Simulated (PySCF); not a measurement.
A calculated (MN15, PySCF 2.14, aug-cc-pwCVTZ-DK3, scalar relativity by spin-free X2C-1e) atom or ion has these occupied shells.

```tsv
shell	electrons	orbital energy (eV)	rms radius, mean of both spins (bohr)
1s β	1	-95714.1	0.0172
1s α	1	-95714.1	0.0172
2s α	1	-17250.6	0.0694
2s β	1	-17250.5	0.0694
2p α	3	-14805.2	0.0643
2p β	3	-14805.2	0.0643
3s β	1	-4191.4	0.178
3s α	1	-4191.3	0.178
3p α	3	-3504.2	0.181
3p β	3	-3504.2	0.181
3d α	5	-2786.5	0.165
3d β	5	-2786.5	0.165
4s β	1	-982.32	0.389
4s α	1	-982.23	0.389
4p β	3	-758.00	0.416
4p α	3	-757.97	0.416
4d β	5	-496.65	0.439
4d α	5	-496.64	0.439
4f α	7	-210.43	0.456
4f β	7	-210.41	0.456
5s β	1	-201.42	0.835
5s α	1	-201.17	0.835
5p β	3	-132.37	0.947
5p α	3	-132.23	0.947
5d β	5	-53.255	1.20
5d α	5	-53.059	1.20
6s β	1	-31.676	2.02
6p β	2	-17.126	2.58
6p α	3	-16.805	2.58
```

Task: Name the element and its charge.

Result: At⁺ (astatine, charge +1), in [Xe] 4f14 5d10 6s1 6p5, 6s spin antiparallel (an excited configuration).
